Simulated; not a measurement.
Results of a calculation; reference values are marked as such.
U28+, 64 electrons, occupied as [Kr] 4d10 4f14 5s2 5p1 6s1 (not the ground configuration). Code: a radial shooting solver on a logarithmic mesh with Libxc functionals. Model: Dirac Kohn-Sham, LDA (Slater exchange, Perdew-Wang correlation), spin-unpolarised, spherical densities, point nucleus; open shells are shared between the two j in proportion to 2j + 1.

Radial electron density D(r) = 4 pi r^2 rho(r):

| r (bohr) | D(r) (e/bohr) |
|---|---|
| 0.0007179 | 15.01 |
| 0.0008225 | 18.00 |
| 0.0009499 | 21.76 |
| 0.001088 | 25.95 |
| 0.001247 | 30.82 |
| 0.001429 | 36.44 |
| 0.001637 | 42.89 |
| 0.001875 | 50.19 |
| 0.002165 | 58.86 |
| 0.002481 | 67.91 |
| 0.002842 | 77.69 |
| 0.003256 | 88.03 |
| 0.003731 | 98.66 |
| 0.004274 | 109.2 |
| 0.004936 | 119.8 |
| 0.005656 | 128.6 |
| 0.006479 | 135.7 |
| 0.007423 | 140.5 |
| 0.008505 | 142.6 |
| 0.009744 | 141.9 |
| 0.01116 | 138.7 |
| 0.01289 | 133.5 |
| 0.01477 | 128.4 |
| 0.01692 | 125.0 |
| 0.01939 | 125.0 |
| 0.02221 | 129.9 |
| 0.02545 | 139.6 |
| 0.02939 | 153.6 |
| 0.03367 | 166.7 |
| 0.03858 | 175.6 |
| 0.0442 | 176.9 |
| 0.05063 | 169.7 |
| 0.05801 | 157.1 |
| 0.067 | 145.2 |
| 0.07676 | 142.0 |
| 0.08794 | 149.3 |
| 0.1007 | 162.4 |
| 0.1154 | 171.0 |
| 0.1322 | 166.1 |
| 0.1527 | 145.2 |
| 0.175 | 121.2 |
| 0.2005 | 106.5 |
| 0.2297 | 107.0 |
| 0.2631 | 115.9 |
| 0.3015 | 119.4 |
| 0.3454 | 108.7 |
| 0.3989 | 84.31 |
| 0.457 | 58.15 |
| 0.5236 | 36.50 |
| 0.5998 | 21.44 |
| 0.6872 | 11.84 |
| 0.7873 | 6.294 |
| 0.9093 | 3.539 |
| 1.042 | 2.405 |
| 1.193 | 1.556 |
| 1.367 | 0.7710 |
| 1.567 | 0.2624 |
| 1.795 | 0.05795 |
| 2.073 | 0.006923 |
| 2.375 | 0.0005357 |

D(r) has 4 maxima, at r = 0.00878, 0.0421, 0.118, 0.294 bohr, and minima at 0.0182, 0.0749, 0.214 bohr, inside which lie 2.08, 10.94, 30.55 electrons.

Run time: the calculation behind this took 0.16 s on one thread (processor not recorded).
